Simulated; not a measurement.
Rh XXX, configuration [Ne] 3s2 3p4.

Calculated with a radial shooting solver on a logarithmic mesh with Libxc functionals: scalar-relativistic Kohn-Sham, LDA (Slater exchange, Perdew-Wang correlation), spin-polarised, spherical densities, finite nucleus; open shells are filled with parallel spins first (spin-orbit coupling, left out, can overturn this in heavy ions); Fermi nuclear charge, rms radius 4.4945 fm.

Energy parts (eV):
total: -113538.326
kinetic: 118119.615
electron-nucleus: -248498.416
Hartree: 19190.163
exchange-correlation: -2349.688

Orbitals (lengths in bohr, moments of r in powers of bohr):
orbital  occ.  eigenvalue (eV)      <r>
1s up       1        -24469.39  0.03266
1s down     1        -24465.46  0.03266
2s up       1        -4752.663   0.1405
2s down     1        -4749.166   0.1404
2p up       3        -4420.768   0.1222
2p down     3        -4416.516   0.1222
3s up       1        -1769.233   0.3483
3s down     1        -1758.935   0.3488
3p up       3        -1663.124   0.3384
3p down     1        -1652.701   0.3389

The highest occupied level is 3p down at -1652.7 eV. Summed over all electrons, <r^2> = 0.9630 bohr^2, which gives a Langevin (diamagnetic) susceptibility term of -0.763 x 10^-6 cm^3/mol. For comparison, the ionisation energy in NIST's Atomic Spectra Database is 1678 eV (semi-empirical). In exact Kohn-Sham theory the highest level is minus the ionisation energy, but local and semilocal functionals leave it too shallow, through self-interaction and a potential that decays too fast; potentials with the right tail come closer. The spin density at the nucleus is -5.282 e/bohr^3 (1s -9.181, 2s -1.854, 3s 5.752).

Time and hardware: the calculation behind this needed 0.09 s of wall time on one thread (processor not recorded).
